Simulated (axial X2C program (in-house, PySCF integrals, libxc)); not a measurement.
**HNoH⁺: the levels of the configuration f13 s0**

Calculated with an in-house all-electron X2C program for linear molecules (integrals from PySCF): two-component X2C with atomic mean-field Coulomb and Gaunt terms, basis H dyall-v3z, No dyall-v3z (cores contracted in-house). Orbitals come from Hartree–Fock averaged over the configuration No f13 s0; CI then distributes these electrons over the f, s shells of No.

H–No–H held linear, both bonds 2.024 Å (near the minimum of the configuration average).

Active spinors (ω > 0):

| shell | ω | ε (eV) | character |
| --- | --- | --- | --- |
| f | 5/2 | -28.23 | 100% No f |
| f | 3/2 | -27.94 | 100% No f |
| f | 1/2 | -26.19 | 96% No f |
| f | 7/2 | -25.71 | 100% No f |
| f | 5/2 | -25.46 | 100% No f |
| f | 3/2 | -25.26 | 100% No f |
| f | 1/2 | -23.41 | 82% No f, 10% H s, 7% No p |
| s | 1/2 | -1.97 | 92% No s, 4% No d |

Lowest levels of this model:

```csv
Ω,energy (cm⁻¹),g∥,configuration
1/2,0,1.35,100% f13
3/2,2602,3.50,100% f13
5/2,4240,5.78,100% f13
7/2,6600,8.00,100% f13
```

g∥ is the magnitude of 2⟨Lz + ge Sz⟩ for the +Ω component.

Task: From Ω and g∥ of the lowest level, whose 2⟨Lz + ge Sz⟩ is positive, find ⟨Sz⟩ and ⟨Lz⟩ (ge = 2.0023).

Result: Ω = ⟨Lz⟩ + ⟨Sz⟩ = 1/2 and ⟨Lz⟩ + ge⟨Sz⟩ = 0.675, so ⟨Sz⟩ = 0.17 and ⟨Lz⟩ = 0.33.

Occupations of the active spinors in the lowest level by ω, shell by shell in order of energy: -7/2: 1.00; -5/2: 1.00 1.00; -3/2: 1.00 1.00; -1/2: 0.73 0.27 0.00; 1/2: 1.00 1.00 0.00; 3/2: 1.00 1.00; 5/2: 1.00 1.00; 7/2: 1.00. The leading determinant has weight 0.73 among 67.

This point took 2.5 s on 1 thread of Arm Neoverse V1 (shared host).

Dynamic correlation is missing, so gaps between terms are too wide and other configurations may lie lower; the lowest level listed is that of this model, not necessarily the ground state. At most 4 roots were kept for each Ω > 0 (twice that for Ω = 0) within 2.2 eV of the lowest, so higher up levels can be missing between those listed; levels with Ω > 0 are doubly degenerate and listed once, Ω = 0 levels singly. Some active spinors are only partly of the character that their shell is named for, so the shell names and counts are nominal. States that fill the shells left empty in the average are placed too high. The molecule was held linear; bending was not examined.
